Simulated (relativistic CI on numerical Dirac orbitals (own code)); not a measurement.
# Sensitivity of the levels of Lr VI to α and to the nuclear radius

Method of calculation: Dirac-Coulomb-Breit CI, separate exchange-only KLI orbitals for each configuration, valence Slater integrals scaled by 0.85, P86 correlation energy added to each configuration, derivatives by finite differences, QED left out (own radial code, finite nucleus).

Configuration list (outside the closed core [Xe] 4f14 5d10): 5f¹²6s²6p⁶, 5f¹⁴6s²6p⁴, 5f¹³6s²6p⁵, 5f¹¹6s²6p⁶6d, 5f¹¹6s²6p⁶7s, 5f¹¹6s²6p⁶7p, 5f¹²6s6p⁶6d, 5f¹⁴6p⁶. Levels of other configurations are missing.

With x = (α/α₀)² − 1 an excitation energy changes as ω = ω₀ + qx; K = 2q/ω₀ is the relative enhancement. Terms are leading LS components, so labels can repeat. The field-shift factor is F = δν/δ⟨r²⟩ for the transition from the lowest level.

Lowest level 5f¹²6s²6p⁶ ³H6.

| Level | ω₀ (cm⁻¹) | q (cm⁻¹) | F (GHz/fm²) |
| --- | --- | --- | --- |
| 5f¹²6s²6p⁶ ³F4 | 3496.8 | -839.7 | 0.14 |
| 5f¹²6s²6p⁶ ¹D2 | 15551.7 | 107.8 | 1.83 |
| 5f¹²6s²6p⁶ ³H5 | 19794.4 | 16230 | 9.33 |
| 5f¹²6s²6p⁶ ³F4 | 23805.1 | 16240 | 9.92 |
| 5f¹²6s²6p⁶ ³F3 | 24921.1 | 16050 | 9.69 |
| 5f¹²6s²6p⁶ ³P0 | 35462.0 | 784.5 | 4.75 |
| 5f¹²6s²6p⁶ ³P2 | 36616.6 | 15730 | 10.8 |
| 5f¹²6s²6p⁶ ¹I6 | 41575.3 | 13810 | 11.3 |
| 5f¹²6s²6p⁶ ³H4 | 43027.1 | 32870 | 19.2 |
| 5f¹²6s²6p⁶ ³P1 | 44846.9 | 14760 | 11.1 |
| 5f¹²6s²6p⁶ ¹D2 | 55770.1 | 30230 | 19.1 |
| 5f¹²6s²6p⁶ ¹S0 | 85758.0 | 27180 | 22.5 |
| 5f¹³6s²6p⁵ ¹F3 | 98979.0 | 107800 | -60.6 |
| 5f¹³6s²6p⁵ ³F4 | 99566.1 | 108400 | -60.3 |
| 5f¹³6s²6p⁵ ³G5 | 100555.3 | 106100 | -58.6 |
| 5f¹³6s²6p⁵ ¹D2 | 113063.2 | 109700 | -60.5 |
| 5f¹³6s²6p⁵ ³F3 | 117240.9 | 122600 | -50.1 |
| 5f¹³6s²6p⁵ ³F2 | 122929.0 | 123800 | -50.4 |
| 5f¹³6s²6p⁵ ³G4 | 128993.8 | 123600 | -49.5 |
| 5f¹³6s²6p⁵ ³D1 | 129166.7 | 123200 | -48.7 |
| 5f¹¹6s²6p⁶6d ⁵G°6 | 167392.0 | -103900 | 135 |
| 5f¹¹6s²6p⁶6d ⁵H°7 | 169829.6 | -102600 | 135 |
| 5f¹¹6s²6p⁶6d ³L°9 | 171240.2 | -103000 | 134 |

At this charge configurations can still be misplaced by up to about 7 % of their energy. Levels and lines within the n = 5 or 6 shells can be off by up to 10 % or somewhat more, and those that change n by about 2 %, since core polarisation is missing. Levels that differ in their count of f electrons can be misplaced by several ten thousand cm⁻¹, since the correlation energy of f electrons is missing or only estimated; rates across such gaps can be off by orders of magnitude.

**Question.** Which transition from the lowest level has the largest |K|?

**Answer.** 5f¹³6s²6p⁵ ¹F3 at 98979.0 cm⁻¹, K = 2.18.
